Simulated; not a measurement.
Start from `OC[NH][GeH3]` and change one atom or group to get `NCNCO`.

PBE0-D4/def2-TZVP geometries, multiplicity 1. Each molecule was computed in one conformer, which needn't be the lowest.

Scalar relativity is left out up to krypton.

```
                                        property  `OC[NH][GeH3]`
           LUMO energy (ωB97M-V/def2-TZVPP) / eV            2.29
size of the dipole moment (B3LYP/def2-TZVPP) / D            1.27
             LUMO energy (B3LYP/def2-TZVPP) / eV            0.43
            HOMO–LUMO gap (PBE0/def2-TZVPP) / eV            7.92
         HOMO–LUMO gap (ωB97M-V/def2-TZVPP) / eV           11.82
               LUMO energy (PBE/def2-TZVPP) / eV           -0.12
```

Task: What does the change do to each property? (An estimate is asked.)

Result: the program gave:
```tsv
property	`NCNCO`	shift
LUMO energy (ωB97M-V/def2-TZVPP) / eV	2.45	0.16
size of the dipole moment (B3LYP/def2-TZVPP) / D	0.66	-0.61
LUMO energy (B3LYP/def2-TZVPP) / eV	0.66	0.23
HOMO–LUMO gap (PBE0/def2-TZVPP) / eV	7.83	-0.09
HOMO–LUMO gap (ωB97M-V/def2-TZVPP) / eV	11.65	-0.17
LUMO energy (PBE/def2-TZVPP) / eV	0.18	0.30
```

With PBE0 the HOMO rises by 0.40 eV and the LUMO rises by 0.31 eV, so the gap narrows by about 0.09 eV. PBE moves the HOMO by 0.49 eV and ωB97M-V by 0.33 eV. Dipoles are sizes alone; their direction can turn.

B3LYP here is the variant with VWN-RPA as its local correlation; programs differ in this.

Positive LUMOs are unbound, so they and the gaps depend on the basis.

Wall-clock times of runs on species here (11 to 13 atoms): PBE0-D4/def2-TZVPP single point (2 runs), 3 to 4.5 s each; wB97M-V/def2-TZVPP single point (2 runs), 12 to 18 s each; PBE0-D4/def2-TZVP relaxation (2 runs), 37 to 39 s each. They ran on 4 threads of Arm Neoverse N1 or Arm Neoverse V1. The hosts were shared with other jobs. The program was a development build.
